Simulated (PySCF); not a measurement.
B(H)3(PH3) cation (BH6P), SMILES B.P (of its parts, which are bonded in the computed structure), charge +1, multiplicity 2. Atoms are numbered in the order given.

```xyz
8

B     -0.1551    -1.3072     0.0000
H      0.8593    -1.9211     0.4980
H     -1.1868    -1.8758     0.0000
H      0.8593    -1.9211    -0.4980
P      0.0095     0.5881     0.0000
H     -0.6120     1.1799     1.1115
H     -0.6120     1.1799    -1.1115
H      1.3258     1.0725     0.0000
```
Charge +1, spin multiplicity 2.

Geometry optimised at r2SCAN-D4/def2-TZVP. The multiplicity is an assumed one; other spin states were not compared. The isomer is the one that the SMILES or the coordinates give; other isomers of the formula were not compared.

These are PySCF with ωB97X/def2-TZVPD values and carry that method's errors.

Mulliken values depend strongly on the basis, most of all with diffuse functions as here. ESP charges are fitted to the potential on shells at 1.4 to 2.0 van der Waals radii. Atomic charges (e):

| atom | ESP fit | Mulliken | meta-Löwdin | Mulliken spin |
|---|---|---|---|---|
| B1 | -0.16 | -0.07 | -0.36 | 0.74 |
| H2 | 0.21 | 0.23 | 0.23 | 0.12 |
| H3 | 0.07 | 0.05 | 0.10 | -0.02 |
| H4 | 0.21 | 0.23 | 0.23 | 0.12 |
| P5 | 0.17 | -0.11 | 0.57 | -0.01 |
| H6 | 0.18 | 0.22 | 0.08 | 0.02 |
| H7 | 0.18 | 0.22 | 0.08 | 0.02 |
| H8 | 0.15 | 0.22 | 0.08 | 0.00 |
